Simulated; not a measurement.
At+, configuration [Hg] 6p2 5f2 (not the ground configuration).

All-electron calculation, Dirac Kohn-Sham, exchange-only B88, spin-unpolarised, spherical densities, point nucleus; open shells are shared between the two j in proportion to 2j + 1. Program: a radial shooting solver on a logarithmic mesh with Libxc functionals.

Energy parts (eV):
total: -623757.05
kinetic: 736940.27
electron-nucleus: -1586301.52
Hartree: 236804.60
exchange: -11200.40

Orbitals (lengths in bohr, moments of r in powers of bohr; <r^-3> diverges for s and p1/2; r(90%) holds 90 % of the orbital's charge):
\begin{tabular}{lrrrr}
orbital & occ. & eigenvalue (eV) & r(90%) & <r^-3> \\ \hline
1s1/2 & 2 & -95784.02 & 0.0281 & - \\
2s1/2 & 2 & -17361.39 & 0.100 & - \\
2p1/2 & 2 & -16693.80 & 0.0872 & - \\
2p3/2 & 4 & -14092.29 & 0.0995 & 26580 \\
3s1/2 & 2 & -4247.462 & 0.244 & - \\
3p1/2 & 2 & -3945.773 & 0.235 & - \\
3p3/2 & 4 & -3359.302 & 0.259 & 6370 \\
3d3/2 & 4 & -2869.449 & 0.233 & 1123 \\
3d5/2 & 6 & -2746.167 & 0.239 & 901.7 \\
4s1/2 & 2 & -1012.613 & 0.520 & - \\
4p1/2 & 2 & -880.3755 & 0.527 & - \\
4p3/2 & 4 & -733.8803 & 0.577 & 1601 \\
4d3/2 & 4 & -519.9374 & 0.595 & 259.0 \\
4d5/2 & 6 & -492.6329 & 0.611 & 202.8 \\
4f5/2 & 6 & -213.8064 & 0.653 & 46.54 \\
4f7/2 & 8 & -207.3101 & 0.662 & 43.94 \\
5s1/2 & 2 & -202.2239 & 1.12 & - \\
5p1/2 & 2 & -154.9849 & 1.20 & - \\
5p3/2 & 4 & -125.0680 & 1.32 & 323.4 \\
5d3/2 & 4 & -57.9666 & 1.63 & 38.32 \\
5d5/2 & 6 & -54.0161 & 1.68 & 29.40 \\
5f5/2 & 0.857143 & -2.6229 & 9.06 & 0.2323 \\
5f7/2 & 1.14286 & -2.5957 & 9.18 & 0.2056 \\
6s1/2 & 2 & -34.0727 & 2.68 & - \\
6p1/2 & 0.666667 & -22.6396 & 3.14 & - \\
6p3/2 & 1.33333 & -18.7483 & 3.50 & 41.31 \\
\end{tabular}

The highest occupied level is 5f7/2 at -2.596 eV. Summed over all electrons, <r^2> = 122.2 bohr^2, which gives a Langevin (diamagnetic) susceptibility term of -96.8 x 10^-6 cm^3/mol.

Timing: the run behind this took 0.29 s of wall time on one thread (processor not recorded).
